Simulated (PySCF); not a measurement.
Ranking problems on computed properties.

Species are written as SMILES; each is one conformer at its optimised geometry, gas phase (atoms past krypton carry core potentials, spin–orbit coupling is left out). Electronic properties by PySCF.

The conformers computed, where there is a choice (atom-mapped SMILES and torsion angles):
- `[F:1][C:2]([F:3])([F:4])[Si@H:5]([PH2:6])[NH:7][SiH3:8]`: F1–C2–Si5–P6 -56°, C2–Si5–N7–Si8 76°, H–P6–Si5–C2 -38°, H–P6–Si5–C2 55°
- `[O:1]=[C:2]([OH:3])[c:4]1[cH:5][cH:6][c:7]([SH:8])[cH:9][cH:10]1`: O1–C2–C4–C5 180°, H–O3–C2–O1 0°, H–S8–C7–C6 0°
- `[CH2:1]=[C:2]([F:3])[C:4](=[O:5])[OH:6]`: C1–C2–C4–O5 180°, H–O6–C4–C2 180°
- `[SiH3:1][O:2][c:3]1[cH:4][cH:5][cH:6][s:7]1`: Si1–O2–C3–C4 171°

The conformers of `CO[C@@H]1C=COC[C@H]1F` and `F[C@@]1(C2CC2)COCO1` aren't listed.

(1) Rank by lowest singlet excitation, highest first (TDDFT wB97X-D/def2-SVPD at PBE0-D3(BJ)/def2-SVP geometries).
A. `C[Si](C)(C)[N]=[Ta]([Cl])([Cl])[Cl]`
B. `CO[C@@H]1C=COC[C@H]1F`
C. `C[O][Sn]([O]C)([O]C)[O]C`
D. `F[C@@]1(OCOC1)C1CC1`
E. `C[C@@H]1O[C@@H](F)C12COC2`
F. `O=C(O)c1ccc(S)cc1`
G. `FC(F)(F)[Si@H](P)N[SiH3]`

(2) Rank by HOMO–LUMO gap, lowest first (wB97X-D/def2-SVPD at PBE0-D3(BJ)/def2-SVP geometries).
A. `C1CC1[C@]1(OCOC1)F`
B. `CO[C@@H]1C=COC[C@H]1F`
C. `FC(F)(F)[Si@H](P)N[SiH3]`
D. `C=C(F)C(=O)O`
E. `C[O][Sn]([O]C)([O]C)[O]C`

(3) Give the two extremes of that set in kcal/mol.

(4) Rank by electronic spatial extent ⟨r²⟩ about the centre of nuclear charge, highest first (wB97X-D/def2-SVPD at PBE0-D3(BJ)/def2-SVP geometries).
A. `C1C2(CO1)[C@H](C)O[C@@H]2F`
B. `[SiH3]Oc1cccs1`
C. `O=C(O)c1ccc(S)cc1`
D. `C=C(F)C(=O)O`
E. `C[C@@H]1O[C@@H](F)C12COC2`
F. `FC(F)(F)[Si@H](P)N[SiH3]`

(5) Give the two extremes of that set in Å².

(6) Rank by smallest rotational constant, highest first (PBE0-D3(BJ)/def2-SVP).
A. `FC(F)(F)[Si@H](P)N[SiH3]`
B. `C[C@@H]1O[C@H](F)C12COC2`
C. `C[Si](C)(C)[N]=[Ta]([Cl])([Cl])[Cl]`
D. `O=C(O)C1=CC=C(S)C=C1`

(7) Rank by lowest triplet excitation (Tamm–Dancoff), highest first (TDA wB97X-D/def2-SVPD at PBE0-D3(BJ)/def2-SVP geometries).
A. `c1cc(O[SiH3])sc1`
B. `F[C@@]1(C2CC2)COCO1`
C. `C[C@@H]1O[C@@H](F)C12COC2`
D. `C=C(F)C(=O)O`
E. `C[O][Sn]([O]C)([O]C)[O]C`
F. `C[Si](C)(C)[N]=[Ta]([Cl])([Cl])[Cl]`

(8) Rank by HOMO energy, highest first (wB97X-D/def2-SVPD at PBE0-D3(BJ)/def2-SVP geometries).
A. `CO[C@@H]1C=COC[C@H]1F`
B. `C[Si](C)(C)[N]=[Ta]([Cl])([Cl])[Cl]`
C. `[OH][Ti]([OH])([OH])[OH]`
D. `O=C(O)c1ccc(S)cc1`

(9) Give the two extremes of that set in hartree.

Answers

(1) D (7.89 eV), E (7.17 eV), B (6.55 eV), G (6.38 eV), C (5.24 eV), F (4.91 eV), A (4.52 eV).

(2) E (9.98 eV), D (10.22 eV), B (10.75 eV), C (10.85 eV), A (12.15 eV).

(3) `C[O][Sn]([O]C)([O]C)[O]C`: 230 kcal/mol; `F[C@@]1(C2CC2)COCO1`: 280 kcal/mol.

(4) C (2092 bohr²), F (1752 bohr²), B (1164 bohr²), E (1106 bohr²), A (1084 bohr²), D (513 bohr²).

(5) `C=C(F)C(=O)O`: 144 Å²; `O=C(O)c1ccc(S)cc1`: 586 Å².

(6) B (1.222 GHz), A (0.663 GHz), D (0.489 GHz), C (0.368 GHz).

(7) B (7.78 eV), C (6.89 eV), E (4.81 eV), F (4.32 eV), D (3.82 eV), A (3.60 eV).

(8) D (-8.50 eV), A (-8.65 eV), B (-9.98 eV), C (-11.06 eV).

(9) `[OH][Ti]([OH])([OH])[OH]`: -0.407 Eh; `O=C(O)c1ccc(S)cc1`: -0.312 Eh.

The pairwise dispersion term of wB97X-D wasn't added to the energies; at a given geometry it leaves orbitals and properties as they are.

Wall-clock times: TDDFT wB97X-D/def2-SVPD (11 runs, 9 to 21 atoms), 41 s to 18 min each; PBE0-D3(BJ)/def2-SVP geometry optimisation (4 runs, 15 to 18 atoms), 2.5 to 9.5 min each. They ran on one thread of various AMD EPYC, Arm Neoverse and Intel Xeon processors (where recorded). This isn't a like-for-like benchmark. Some hosts were shared with other jobs, which can slow a run.
